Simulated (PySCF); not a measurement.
Match the calculated data to a structure.

All candidates are C8H8O2.

| technique | computed result |
| --- | --- |
| Rotational structure | rotational constants A, B, C: 4.207, 0.722, 0.619 GHz [GFN2-xTB] |
| 13C NMR | chemical shifts (computed TMS as zero) by class: 193.6 (1 C), 171.4 (1 C), 138.6 (2 C), 133.9 (1 C), 118.2 (2 C), 56.3 (1 C) ppm [GIAO PBE0/pcSseg-1] |
| NMR, other nuclei | isotropic shieldings of nuclei other than C and H, by class: -306 (1 O), 217 (1 O) ppm [GIAO PBE0/pcSseg-1] |
| Dipole | 4.10 D [PBE0/pcSseg-1] |
| 1H NMR | chemical shifts (computed TMS as zero) by class: 10.06 (1 H), 8.20 (2 H), 7.15 (2 H), 4.01 (3 H) ppm [GIAO PBE0/pcSseg-1] |

The electronic properties come from PySCF, for the isolated species, density fitting. Levels stand in brackets. One conformer (not necessarily the lowest) at the GFN2-xTB geometry, without solvent, vibrations or thermal averaging. NMR values are class means; diastereotopic atoms form classes of their own.

**Question.** Which candidate is it?
A. `CC#CCC1=COC=CO1`
B. `O=c1cccc(CO)cc1`
C. `COc1ccc(C=O)cc1`
D. `C#C/C=C/C(=O)C(=C)OC`
E. `C=C=C(CC#CC)C(=O)O`

**Answer.** C. It is `COc1ccc(C=O)cc1`. Numbering: `[CH3:1][O:2][c:3]1[cH:4][cH:5][c:6]([CH:7]=[O:8])[cH:9][cH:10]1`. Its formula, C8H8O2, gives 5 degrees of unsaturation: 1 ring and 4 π bonds in the structure found (Kekulé form). 8 carbons fall into 6 classes; from least to most shielded: aldehyde carbon [C7] (193.6 ppm), aromatic carbon bearing oxygen [C3] (171.4 ppm), aromatic CH carbon [C5/C9] (138.6 ppm, 2 C, up to 4.1 ppm apart in this geometry), substituted aromatic carbon [C6] (133.9 ppm), aromatic CH carbon [C4/C10] (118.2 ppm, 2 C, up to 10.5 ppm apart in this geometry), methoxy carbon [C1] (56.3 ppm). Hydrogen classes from least to most shielded: 1 H on an aldehyde carbon, C7 (10.06 ppm), 2 H on 2 aromatic CH carbons, C5/C9 (8.20 ppm, a mean of values up to 0.7 ppm apart in this geometry), 2 H on 2 aromatic CH carbons, C4/C10 (7.15 ppm), 3 H on a methoxy carbon, C1 (4.01 ppm, a mean of values up to 0.5 ppm apart in this geometry). The other shieldings belong to: -306 ppm, aldehyde oxygen [O8]; 217 ppm, aryl ether oxygen [O2]. The optimised geometry has point group Cs and is an asymmetric top.

The others, at the same levels:
- `C#C/C=C/C(=O)C(=C)OC` fails: it has 8 carbon classes against 6; its computed 13C shifts are 187.6 (1 C), 166.4 (1 C), 140.7 (1 C), 134.6 (1 C), 103.1 (1 C), 98.4 (1 C), 88.0 (1 C), 56.7 (1 C) ppm, 1H shifts are 7.73 (1 H), 7.20 (1 H), 6.02 (1 H), 4.55 (1 H), 3.86 (3 H), 3.54 (1 H) ppm and rotational constant A is 2.634 GHz (against 4.207 GHz).
- `CC#CCC1=COC=CO1` fails: it has 8 carbon classes against 6; its computed 13C shifts are 142.2 (1 C), 133.9 (1 C), 133.5 (1 C), 131.2 (1 C), 87.5 (1 C), 78.2 (1 C), 22.8 (1 C), 4.5 (1 C) ppm, 1H shifts are 5.86 (1 H), 5.54 (1 H), 5.53 (1 H), 2.75 (2 H), 1.98 (3 H) ppm and rotational constant A is 3.550 GHz (against 4.207 GHz).
- `O=c1cccc(CO)cc1` fails: it has 8 carbon classes against 6; its computed 13C shifts are 188.1 (1 C), 157.0 (1 C), 152.7 (1 C), 151.9 (1 C), 140.3 (1 C), 138.1 (1 C), 134.7 (1 C), 71.1 (1 C) ppm, 1H shifts are 7.50 (1 H), 7.36 (1 H), 7.15 (1 H), 7.14 (1 H), 6.81 (1 H), 4.80 (2 H), 0.49 (1 H) ppm and rotational constant A is 3.258 GHz (against 4.207 GHz).
- `C=C=C(CC#CC)C(=O)O` fails: it has 8 carbon classes against 6; its computed 13C shifts are 230.9 (1 C), 171.7 (1 C), 100.7 (1 C), 84.5 (1 C), 83.7 (1 C), 82.5 (1 C), 22.3 (1 C), 4.8 (1 C) ppm, 1H shifts are 6.16 (1 H), 5.39 (2 H), 3.26 (2 H), 1.94 (3 H) ppm and rotational constant A is 1.721 GHz (against 4.207 GHz).

Each candidate is one conformer, not necessarily the lowest. Dipoles, sizes and rotational constants follow the conformer. The torsions of the flexible species, by atom-mapped SMILES:
- `[CH3:1][O:2][c:3]1[cH:4][cH:5][c:6]([CH:7]=[O:8])[cH:9][cH:10]1`: C1–O2–C3–C4 0°, C5–C6–C7–O8 0°
- `[CH:1]#[C:2]/[CH:3]=[CH:4]/[C:5](=[O:6])[C:7](=[CH2:8])[O:9][CH3:10]`: C3–C4–C5–O6 0°, C4–C5–C7–C8 180°, C5–C7–O9–C10 180°
- `[CH3:1][C:2]#[C:3][CH2:4][C:5]1=[CH:6][O:7][CH:8]=[CH:9][O:10]1`: C3–C4–C5–C6 1°
- `[O:1]=[c:2]1[cH:3][cH:4][cH:5][c:6]([CH2:7][OH:8])[cH:9][cH:10]1`: C5–C6–C7–O8 -16°, H–O8–C7–C6 -64°
- `[CH2:1]=[C:2]=[C:3]([CH2:4][C:5]#[C:6][CH3:7])[C:8](=[O:9])[OH:10]`: C2–C3–C4–C5 88°, C2–C3–C8–O9 173°, H–O10–C8–C3 180°

Timing: 5 timed runs behind this (PBE0/pcSseg-1 NMR shielding; inputs of 18 atoms) needed 30 s to 3.5 min of wall time each (median 36 s), on one thread of Arm Neoverse V2 or Intel Xeon at 2.5 GHz (where recorded). Some hosts were shared with other jobs.
